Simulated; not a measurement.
The numbers below are computed, except where a source is named.
Q: These are the eigenvalues of the occupied orbitals of an atom or ion with whole-number occupations (eV). Level of theory: scalar-relativistic Kohn-Sham, PBE, spin-polarised, spherical densities, finite nucleus; Fermi nuclear charge, rms radius of each element as measured or else 0.836 A^(1/3) + 0.57 fm (a radial shooting solver on a logarithmic mesh with Libxc functionals).

1s up: -182918.3
1s down: -182918.3
2s up: -36898.03
2s down: -36897.99
2p up: -28088.05
2p down: -28088.02
3s up: -9832.149
3s down: -9832.131
3p up: -7474.987
3p down: -7474.970
3d up: -5985.794
3d down: -5985.767
4s up: -2772.247
4s down: -2772.214
4p up: -2008.889
4p down: -2008.857
4d up: -1441.914
4d down: -1441.877
4f up: -907.4061
4f down: -907.3706
5s up: -699.5643
5s down: -699.4930
5p up: -447.2075
5p down: -447.1416
5d up: -242.9108
5d down: -242.8393
6s up: -118.1140
6s down: -117.8676
5f up: -55.7218
5f down: -55.5927
6p up: -52.8829
6p down: -52.3854
7s up: -8.4154
6d up: -6.1068
6d down: -5.1892

Which element is it, and in what charge state? The configuration may be excited. Open shells, if any, are filled with parallel spins first.

A: Z = 110, darmstadtium, charge 0: Ds in [Rn] 5f14 6d9 7s1. The list shows which subshells hold electrons but not how many an open one holds; the 1s level, -6722.1 hartree, gives Z - s = 115.9 by -(Z - s)^2/2, which with screening and relativity narrows Z to a few neighbours, and the depths of the outer levels then fix element, charge and occupations together.

Time and hardware: the run behind this took 0.31 s of wall time on one thread (processor not recorded).
